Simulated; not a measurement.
Consider the substitution at a C–C bond: `CC(C)=O` + `[OH][SnH3]` → `CC(=O)[O][SnH3]` + CH₄.

Program: an electronic-structure code. Geometries: PBE0-D4/def2-TZVP. ΔE: electronic, gas phase. CCSD(T)/CBS is the MP2 limit (def2-TZVPP, def2-QZVPP) plus CCSD(T) − MP2 in def2-TZVPP, frozen cores. This one scheme is used for every species. DFT in def2-TZVPP. HSE06 is defined as in plane-wave codes. Elements past krypton have def2 core potentials. For Sn outer-core shells are correlated without core-valence functions, which leaves a few kJ/mol of doubt a bond. Close contacts that the SMILES don't draw, and that count in the energies: Sn···O 2.65 Å in `CC(=O)[O][SnH3]`.

`CC(C)=O`:

Z-matrix (Å, degrees):
```
C
C 1 1.506
H 1 1.093 2 110.6
H 1 1.094 2 109.7 3 117.5
H 1 1.088 2 110.1 3 -121.9
C 2 1.506 1 116.4 3 -53.2
O 2 1.206 1 121.8 3 126.8
H 6 1.093 2 110.6 1 -53.3
H 6 1.094 2 109.7 1 64.2
H 6 1.088 2 110.1 1 -175.2
```

`[OH][SnH3]`:

Z-matrix (Å, degrees):
```
Sn
O 1 1.970
H 1 1.709 2 108.5
H 1 1.698 2 103.1 3 119.8
H 1 1.709 2 108.5 3 -120.5
H 2 0.959 1 113.2 3 60.0
```

`CC(=O)[O][SnH3]`:

Z-matrix (Å, degrees):
```
Sn
O 1 2.054
O 1 2.654 2 53.9
C 1 2.715 2 27.6 3 -0.0
H 1 1.696 2 109.9 3 64.8
H 1 1.696 2 109.9 3 -64.8
H 1 1.710 2 95.9 3 -180.0
C 4 1.496 1 162.1 2 -0.0
H 8 1.087 4 110.3 1 179.8
H 8 1.091 4 109.4 1 58.4
H 8 1.091 4 109.4 1 -58.8
```

CH₄:

```xyz
5

C     0.000    0.000    0.000
H    -0.106   -0.519    0.952
H    -0.663    0.864   -0.019
H    -0.262   -0.676   -0.813
H     1.031    0.331   -0.120
```

Problem. Is it downhill or uphill in electronic energy at CCSD(T)/CBS, and by how much? (An estimate is asked.)

Solution. The program gave: Downhill: ΔE = -84.1 kJ/mol.

Problem. What do these levels give: revPBE-D4, HSE06-D4, B2PLYP, revPBE, r2SCANh, BHLYP, CAM-B3LYP, LC-ωPBE, RPA@PBE/def2-TZVPP, HF/def2-TZVPP, CCSD(T)/def2-TZVPP, MP2/CBS(def2)? (Estimate.)

Solution. Computed: revPBE-D4 -89.9, HSE06-D4 -89.1, B2PLYP -86.4, revPBE -84.0, r2SCANh -93.9, BHLYP -83.7, CAM-B3LYP -85.7, LC-ωPBE -86.0, RPA@PBE/def2-TZVPP -86.8, HF/def2-TZVPP -82.5, CCSD(T)/def2-TZVPP -86.6, MP2/CBS(def2) -84.2 kJ/mol.

Problem. What do rigid-rotor, harmonic-oscillator terms from PBE0-D4/def2-TZVP frequencies (298.15 K, 1 bar) make of the CCSD(T)/CBS value? (Best estimate.)

Solution. The program gave: ΔZPE = +0.3 kJ/mol, ΔH = -82.9 kJ/mol, ΔS = -38 J/(mol·K), ΔG = -71.5 kJ/mol. Modes under 50 cm⁻¹ make the entropy rough.

Largest T1 diagnostic among the species: 0.016.

The D4 term adds −5.0 kJ/mol with B3LYP and −2.8 kJ/mol with PBE0; it sums over pairs of atoms, weighted by their polarisabilities, and B3LYP, whose exchange is more repulsive, gets the larger term. At CCSD(T), def2-SVP lies −23.1 kJ/mol from the extrapolated value and def2-TZVPP −2.5 kJ/mol. In def2-TZVPP, CCSD(T) changes the Hartree–Fock value by −4.1 kJ/mol (the triples alone add −4.0 kJ/mol) and MP2 changes it by −4.3 kJ/mol.

B3LYP here is the variant with VWN-RPA as its local correlation; programs differ in this.

Wall-clock times of runs on species here (5 to 11 atoms): revPBE-D4/def2-TZVPP single point (4 runs), 0.25 to 2.3 s each on 2 to 4 threads; LC-wPBE/def2-TZVPP single point (2 runs), 0.85 to 2.5 s each on 4 threads; CCSD(T)/def2-SVP single point (4 runs), 0.2 to 8.5 s each on 2 to 4 threads; MP2/def2-QZVPP single point (2 runs), 20 to 29 s each on 2 to 4 threads; CCSD(T)/def2-QZVPP single point (2 runs), 4.8 s to 1.9 min each on 2 to 4 threads; PBE0-D4/def2-TZVP vibrational analysis (4 runs), 1.7 s to 2.5 min each on 2 to 4 threads. They ran on Arm Neoverse V1 or Arm Neoverse V2 (where recorded). Some hosts were shared with other jobs. The program was a development build.
